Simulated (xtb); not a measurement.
Someone meant to run GFN2-xTB run with xtb on F4MoO, singlet, geometry from GFN2-xTB (such geometries of metal compounds can be far from the true shape), atoms displaced at random by about 0.06 Å a coordinate.

Here is a job for xtb.
```
$ xtb mol.xyz --gfn 2 --chrg 0 --uhf 0 --hess --json

# file mol.xyz
6

Mo     0.05993628    -0.12547248    -0.02476554
O      1.10654898    -0.59075413     1.11014664
F     -1.22952694     0.61306696    -0.93447848
F     -0.14554575     1.55883858     0.78065643
F      0.96667951    -0.28063296    -1.31529890
F     -1.39365782    -1.17847010     0.43267396
```

What the program printed (banner, timings and long lists left out):

```
   ID    Z sym.   atoms
    1   42 Mo     1
    2    8 O      2
    3    9 F      3-6

           -------------------------------------------------
          |                Calculation Setup                |
           -------------------------------------------------

           -------------------------------------------------
          |                 G F N 2 - x T B                 |
           -------------------------------------------------

          ...................................................
          :                      SETUP                      :
          :.................................................:
          :  # basis functions                  30          :
          :  # atomic orbitals                  29          :
          :  # shells                           13          :
          :  # electrons                        40          :
          :  max. iterations                   250          :
          :  Hamiltonian                  GFN2-xTB          :
          :  restarted?                      false          :
          :  GBSA solvation                  false          :
          :  PC potential                    false          :
          :  electronic temp.          300.0000000     K    :
          :  accuracy                    1.0000000          :
          :  -> integral cutoff          0.2500000E+02      :
          :  -> integral neglect         0.1000000E-07      :
          :  -> SCF convergence          0.1000000E-05 Eh   :
          :  -> wf. convergence          0.1000000E-03 e    :
          :  Broyden damping             0.4000000          :
          :  net charge                          0          :
          :  unpaired electrons                  0          :
          ...................................................

 iter      E             dE          RMSdq      gap      omega  full diag
   1    -25.2590163 -0.252590E+02  0.989E+00    4.11       0.0  T
   2    -25.2859027 -0.268864E-01  0.631E+00    4.26       1.0  T
   3    -25.3030038 -0.171011E-01  0.374E+00    3.57       1.0  T
   4    -25.3044725 -0.146869E-02  0.183E+00    3.60       1.0  T
   5    -25.3056439 -0.117135E-02  0.460E-01    3.54       1.0  T
   6    -25.3056347  0.923094E-05  0.235E-01    3.56       1.0  T
   7    -25.3056630 -0.283882E-04  0.113E-01    3.55       1.0  T
   8    -25.3056643 -0.123053E-05  0.349E-02    3.57       1.2  T
   9    -25.3056654 -0.116764E-05  0.153E-02    3.56       2.7  T
[...]
         :: total energy             -25.229137771765 Eh    ::
[...]
       4    293.74    -0.43300 ( 99.92%)    -0.53191 (  0.08%)    -0.43308
   ------------------------------------------------------------------------

   temp. (K)  partition function   enthalpy   heat capacity  entropy
                                   cal/mol     cal/K/mol   cal/K/mol   J/K/mol
 298.15  VIB   18.4                 2365.172     14.948     13.650
         ROT  0.190E+06              888.752      2.981     27.131
         INT  0.348E+07             3253.924     17.929     40.782
         TR   0.249E+28             1481.254      4.968     41.580
         TOT                        4735.1784    22.8973    82.3617   344.6015

       T/K    H(0)-H(T)+PV         H(T)/Eh          T*S/Eh         G(T)/Eh
   ------------------------------------------------------------------------
    298.15    0.754599E-02    0.189294E-01    0.391327E-01   -0.202033E-01
   ------------------------------------------------------------------------

         :::::::::::::::::::::::::::::::::::::::::::::::::::::
         ::                  THERMODYNAMIC                  ::
         :::::::::::::::::::::::::::::::::::::::::::::::::::::
         :: total free energy         -25.249341058075 Eh   ::
         ::.................................................::
         :: total energy              -25.229137771866 Eh   ::
         :: zero point energy           0.011383443416 Eh   ::
         :: G(RRHO) w/o ZPVE           -0.031586729625 Eh   ::
         :: G(RRHO) contrib.           -0.020203286209 Eh   ::
         :::::::::::::::::::::::::::::::::::::::::::::::::::::
imag cut-off (cm-1) :    5.00
 found            1  significant imaginary frequency
 writing imag mode distorted coords to xtbhess.xyz
 for further optimization.

           -------------------------------------------------
          | TOTAL ENERGY              -25.229137771866 Eh   |
          | TOTAL ENTHALPY            -25.210208341416 Eh   |
          | TOTAL FREE ENERGY         -25.249341058075 Eh   |
          | GRADIENT NORM               0.182078742291 Eh/α |
          | HOMO-LUMO GAP               3.559868263307 eV   |
           -------------------------------------------------
########################################################################
[WARNING] Runtime exception occurred
-1- hessian_numhess: Hessian on incompletely optimized geometry!
########################################################################

normal termination of xtb
```

Question: Find the mistake and give the fix.

Answer: --hess was run on a geometry that wasn't optimised. The run ends without an error, but with the wrong result: -25.22914 Eh against -25.25442 Eh for the correct input (15.87 kcal/mol). Signs: gap 3.56 eV in place of 4.03 eV; gradient norm 0.182 Eh/bohr in place of 0.000 Eh/bohr. Mend: use --ohess.
```diff
-$ xtb mol.xyz --gfn 2 --chrg 0 --uhf 0 --hess --json
+$ xtb mol.xyz --gfn 2 --chrg 0 --uhf 0 --ohess --json
```
